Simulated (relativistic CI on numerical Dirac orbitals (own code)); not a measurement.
Line list: Electric-dipole lines, Th⁸⁸⁺

Method of calculation: Dirac-Coulomb-Breit CI, KLI orbitals optimised for each configuration, model QED (radiative potential, 1s self-energy scaled to tabulated hydrogen-like ionisation energies), unscaled Slater integrals (own radial code, finite nucleus).

CI space: 1s2, 1s 2s, 1s 2p, 1s 3s, 1s 3p, 1s 3d, 1s 4s, 1s 4p, 1s 4d, 1s 4f, 1s 5s, 1s 5p, 1s 5d, 1s 5f, 1s 5g, 1s 6s, 1s 6p, 1s 6d, 2s2. Levels of other configurations are missing.

```
λ vac (Å)             Lower             Upper   A (s⁻¹)        gf  Branching (%)
   0.1299      1s2 1S_0 [1]   1s 2p 1P°_1 [7]  4.68e+16  3.55e-01           99.9
   0.5936   1s 2p 3P°_2 [6]   1s 4d 3D_3 [26]  1.30e+15  4.81e-01           74.3
   0.6446   1s 2p 3P°_1 [3]   1s 3d 3D_2 [13]  4.03e+15  1.25e+00           81.5
   0.6477   1s 2p 3P°_0 [5]   1s 3d 3D_1 [14]  2.68e+15  5.05e-01           56.6
   0.7944   1s 2p 3P°_2 [6]   1s 3d 3D_3 [16]  3.99e+15  2.64e+00           98.8
   0.7973   1s 2p 1P°_1 [7]   1s 3d 1D_2 [17]  3.58e+15  1.70e+00           84.0
   1.5953   1s 3d 3D_3 [16]  1s 5f 3F°_4 [45]  2.86e+14  9.81e-01           61.1
   1.8693   1s 3p 3P°_1 [9]   1s 4d 3D_2 [23]  3.30e+14  8.65e-01           15.1
   2.2179  1s 3p 3P°_2 [12]   1s 4d 3D_3 [26]  4.35e+14  2.24e+00           24.9
   2.2213   1s 3d 3D_2 [13]  1s 4f 3F°_3 [27]  8.50e+14  4.40e+00           90.4
   2.2239   1s 3d 3D_1 [14]  1s 4f 3F°_2 [28]  7.64e+14  2.83e+00           81.3
   2.2248  1s 3p 1P°_1 [15]   1s 4d 1D_2 [29]  3.92e+14  1.45e+00           20.8
   2.3223   1s 3d 3D_3 [16]  1s 4f 3F°_4 [30]  8.61e+14  6.26e+00           96.5
   2.3240   1s 3d 1D_2 [17]  1s 4f 1F°_3 [31]  8.19e+14  4.64e+00           91.9
   3.0438    1s 2s 3S_1 [2]   1s 2p 3P°_2 [6]  6.72e+13  4.66e-01           28.0
   4.7754  1s 4p 3P°_2 [22]   1s 5d 3D_3 [40]  8.91e+13  2.13e+00            9.8
   4.7823   1s 4d 3D_2 [23]  1s 5f 3F°_3 [41]  1.54e+14  3.69e+00           31.1
   4.7871   1s 4d 3D_1 [24]  1s 5f 3F°_2 [42]  1.38e+14  2.38e+00           28.0
   4.7887  1s 4p 1P°_1 [25]   1s 5d 1D_2 [43]  8.06e+13  1.39e+00            8.1
   4.9698   1s 4d 3D_3 [26]  1s 5f 3F°_4 [45]  1.62e+14  5.40e+00           34.7
   4.9700  1s 4f 3F°_3 [27]   1s 5g 3G_4 [44]  2.63e+14  8.78e+00           94.4
   4.9720  1s 4f 3F°_2 [28]   1s 5g 3G_3 [46]  2.51e+14  6.50e+00           89.9
   4.9731   1s 4d 1D_2 [29]  1s 5f 1F°_3 [47]  1.54e+14  4.01e+00           33.1
   5.0570  1s 4f 3F°_4 [30]   1s 5g 3G_5 [48]  2.66e+14  1.12e+01           97.8
   5.0584  1s 4f 1F°_3 [31]   1s 5g 1G_4 [49]  2.59e+14  8.94e+00           95.0
   8.7988  1s 5p 3P°_2 [36]   1s 6d 3D_3 [58]  2.62e+13  2.13e+00            4.9
   10.258    1s 3s 3S_1 [8]  1s 3p 3P°_2 [12]  1.09e+13  8.57e-01            0.9
   24.650   1s 4s 3S_1 [18]  1s 4p 3P°_2 [22]  2.67e+12  1.22e+00            0.4
   25.180  1s 4p 3P°_1 [19]   1s 4d 3D_2 [23]  2.12e+12  1.01e+00            0.1
   48.758   1s 5s 3S_1 [32]  1s 5p 3P°_2 [36]  8.77e+11  1.56e+00            0.2
```

Terms are leading LS components. Brackets give the number of a level in order of energy, since labels repeat. The list gives strong lines, with weight on those to low levels, without lines whose two gauges differ by over a factor of 2.5, among the lowest 59 of 60 levels, so that lines to higher ones, which can be the strongest, are missing. Levels whose partners in the same complex of configurations lie outside the list can be far off, and so can their lines. Rates are taken at the computed energies, electric ones in the length gauge.

At this charge energies of transitions that change n are usually good to better than 1 %, and those within a shell (Δn = 0) to a few per cent.

(1) From the table, what is the radiative lifetime of 1s 4d 3D_3?

Answers

(1) The listed rates from this level add up to about 1.73e+15 s⁻¹, 99 % of its decay; with all channels τ = 5.72e-16 s.

LS names give the leading component of a level, which can be under half, so a name can repeat, a term be missing and a line seem to break the LS rules.

Timing: a run of the calculation behind this took 2.2 s of wall time on one thread (processor not recorded).
